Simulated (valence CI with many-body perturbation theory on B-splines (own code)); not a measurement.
# Questions on Ac⁸³⁺

Method: configuration interaction combined with many-body perturbation theory (CI+MBPT): four valence electrons over a frozen Dirac-Fock core [He], radial functions for each j: 11 s, 11 p, 9 d, 7 f, 5 g, 2 h, 1 i, with the one-electron correlation potential Σ1, the two-electron term Σ2, the three-electron term Σ3, Breit, model QED; selected CI, second order for the rest (own B-spline code, finite nucleus).

No measured spectrum was set against this ion. As an estimate, large intervals hold to a few tenths of a per cent, small ones and those within an open d or f shell to about a per cent. Among the levels kept, up to 290 cm⁻¹ of a level comes from second order outside the variational space, and about a tenth of that is noise between levels of different J, which matters for small intervals.

Levels are named by their leading jj configuration (3d3/2^4 stands for four electrons in 3d with j = 3/2), which in mixed levels can hold well under half, so a name can repeat and another be missing.

Rates and lifetimes use the calculated energies. Strong lines usually hold to 10 to 20 %, long lifetimes can be off by a factor of two.

What is the ground level?

(2s^2 2p1/2^2) J=0, composition 68 % 2s²2p² ³P + 32 % 2s²2p² ¹S.

How well does LS coupling describe the low levels?

Among the lowest 20 levels the leading LS term, summed over configurations, holds 67 % on average. For single configurations the figures are 67 % in LS and 100 % in jj coupling. Terms mix most in the J = 1 level at 3919 eV, where the leading one holds 32 %.

Where does the other parity begin?

At (2s 2p1/2^2 2p3/2) J=2, 3806 eV.

Among levels below 21419 eV, which E1 lines absorb most strongly from the ground level?

to (2s^2 2p1/2 3d3/2) J=1 at 0.07063 nm, f = 1.00; to (2s 2p1/2^2 2p3/2) J=1 at 0.3163 nm, f = 0.378; to (2s 2p1/2^2 3p1/2) J=1 at 0.07375 nm, f = 0.292.

What are the static dipole polarisabilities of the lowest levels?

(2s^2 2p1/2^2) J=0 2.37e-05 bohr³, of which the core gives 8.67e-08.

What is the ionisation energy?

28615 eV; NIST lists 28610 ± 190 eV (theoretical).

Name the longest-lived excited levels whose lifetime is computed, and their main decay.

(2s^2 2p1/2 2p3/2) J=2 at 3406 eV lives 367 ps, mostly by E2 to (2s^2 2p1/2^2) J=0; (2s 2p1/2^2 2p3/2) J=2 at 3806 eV lives 18.1 ps, mostly by E1 to (2s^2 2p1/2 2p3/2) J=1; (2s^2 2p1/2 2p3/2) J=1 at 3389 eV lives 4.41 ps, mostly by M1 to (2s^2 2p1/2^2) J=0.

Timing: the calculation behind this took 3.2 min of wall time on one thread of Arm Neoverse V2. The host was shared, so the time is rough.
